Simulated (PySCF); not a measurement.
Isomers of C7H9FO side by side.

PySCF, CAM-B3LYP/def2-SVPD, density fitting, gas phase; each molecule at its own PBE0-D3(BJ)/def2-SVP geometry, one conformer. Singlet excitations by full TDDFT with frozen cores, triplets by Tamm–Dancoff TDDFT and ionisation energies by ΔSCF, from the lowest of the holes tried. 

Torsions of the conformers computed, which needn't be the lowest (atom-mapped SMILES):
- `[O:1]=[CH:2][C@@:3]12[CH2:4][CH2:5][C@@H:6]1[CH2:7][C@H:8]2[F:9]`: O1–C2–C3–C4 -7°
- `[CH2:1]=[C:2]1[C:3](=[CH2:4])[C@H:5]([F:6])[C@@H:7]1[O:8][CH3:9]`: C5–C7–O8–C9 79°
- `[CH:1]#[C:2][C@@H:3]1[CH2:4][CH2:5][C@:6]1([F:7])[O:8][CH3:9]`: C5–C6–O8–C9 -174°
- `[O:1]=[CH:2][C@@:3]12[CH2:4][CH2:5][C@@H:6]1[CH2:7][C@@H:8]2[F:9]`: O1–C2–C3–C4 158°
- `[CH2:1]=[C:2]1[C:3](=[CH2:4])[C@@H:5]([O:6][CH3:7])[C@@H:8]1[F:9]`: C3–C5–O6–C7 -178°
- `[CH:1]#[C:2][C@@H:3]1[CH2:4][CH2:5][C@@:6]1([F:7])[O:8][CH3:9]`: C5–C6–O8–C9 171°

The conformers of `CC#C[C@]1(F)CCOC1`, `O=C1C[C@@H]2C[C@@H](F)[C@H]1C2`, `O=C1C[C@@H]2C[C@H](F)[C@H]1C2` and `C=C[C@H]1CCC(F)=CO1` aren't listed.

Reference: `CC#C[C@]1(F)CCOC1`, with HOMO energy -8.85 eV, LUMO energy 1.06 eV, lowest singlet excitation 6.18 eV, lowest triplet excitation 5.27 eV, mean polarisability 85.8 au and vertical ionisation energy 9.63 eV.

Changes against it:

| molecule | Δ electronic energy (kcal/mol) | Δ HOMO energy (eV) | Δ LUMO energy (eV) | Δ lowest singlet excitation (eV) | Δ lowest triplet excitation (eV) | Δ mean polarisability (au) | Δ vertical ionisation energy (eV) |
| --- | --- | --- | --- | --- | --- | --- | --- |
| O=C1C[C@@H]2C[C@H](F)[C@H]1C2 | -46.3 | +0.27 | -0.52 | -1.85 | -1.48 | -8.6 | -0.27 |
| C=C1C(=C)[C@H](F)[C@@H]1OC | +14.5 | +0.55 | -1.68 | -0.98 | -2.45 | +5.6 | -0.63 |
| C#C[C@@H]1CC[C@]1(F)OC | +16.4 | -0.10 | +0.26 | +0.19 | -0.02 | -2.5 | +0.07 |
| O=C[C@@]12CC[C@@H]1C[C@@H]2F | -7.4 | -0.15 | -1.09 | -2.00 | -1.67 | -6.7 | +0.16 |
| C=C1C(=C)[C@@H](OC)[C@@H]1F | +10.7 | +0.61 | -1.48 | -0.89 | -2.27 | +5.7 | -0.70 |
| C#C[C@@H]1CC[C@@]1(F)OC | +15.8 | -0.05 | +0.19 | +0.17 | -0.04 | -1.8 | +0.03 |

Rows whose labels were lost:

```
row  Δ electronic energy (kcal/mol)  Δ HOMO energy (eV)  Δ LUMO energy (eV)  Δ lowest singlet excitation (eV)  Δ lowest triplet excitation (eV)  Δ mean polarisability (au)  Δ vertical ionisation energy (eV)
  P                           -47.5               +0.10               -0.73                             -1.92                             -1.55                        -8.6                              -0.10
  Q                            -5.9               -0.02               -0.95                             -2.03                             -1.71                        -6.7                              +0.04
  R                           -13.3               +1.20               -0.12                             -0.35                             -1.18                        -1.2                              -1.22
```

Which row belongs to which of `O=C[C@@]12CC[C@@H]1C[C@H]2F`, `O=C1C[C@@H]2C[C@@H](F)[C@H]1C2` and `C=C[C@H]1CCC(F)=CO1`?

P = `O=C1C[C@@H]2C[C@@H](F)[C@H]1C2`, Q = `O=C[C@@]12CC[C@@H]1C[C@H]2F` and R = `C=C[C@H]1CCC(F)=CO1`. P and Q are told apart most clearly by the electronic energy (-47.5 against -5.9 kcal/mol); P and R are told apart most clearly by the electronic energy (-47.5 against -13.3 kcal/mol); Q and R are told apart most clearly by the lowest singlet excitation (-2.03 against -0.35 eV); P comes close to the labelled row of `O=C1C[C@@H]2C[C@H](F)[C@H]1C2` in every column; Q comes close to the labelled row of `O=C[C@@]12CC[C@@H]1C[C@@H]2F` in every column.

Which row has the smallest HOMO–LUMO gap and which the largest, and does the HOMO or the LUMO shift more there?

Smallest, counted from the reference: `C=C1C(=C)[C@H](F)[C@@H]1OC`, -2.23 eV (HOMO +0.55, LUMO -1.68), the larger shift being that of the LUMO. Largest: `C#C[C@@H]1CC[C@]1(F)OC`, +0.36 eV (HOMO -0.10, LUMO +0.26), the larger shift being that of the LUMO.

Fit a straight line for the change of the LUMO energy against that of the lowest triplet excitation over the labelled rows, and test it on P, Q and R.

Over the 6 labelled rows the slope is 0.768 eV/eV, the intercept +0.29 eV, r = 0.98 and the standard error 0.18 eV. P: predicted -0.90, computed -0.73 eV; Q: predicted -1.02, computed -0.95 eV; R: predicted -0.61, computed -0.12 eV. The mean miss is 0.24 eV, against 0.28 eV for guessing the labelled rows' mean: the line helps only a little.

Time and hardware: 10 timed runs behind this (TDDFT CAM-B3LYP/def2-SVPD; inputs of 18 atoms) took 1.8 to 12 min of wall time each (median 4.8 min), on one thread (processor not recorded).
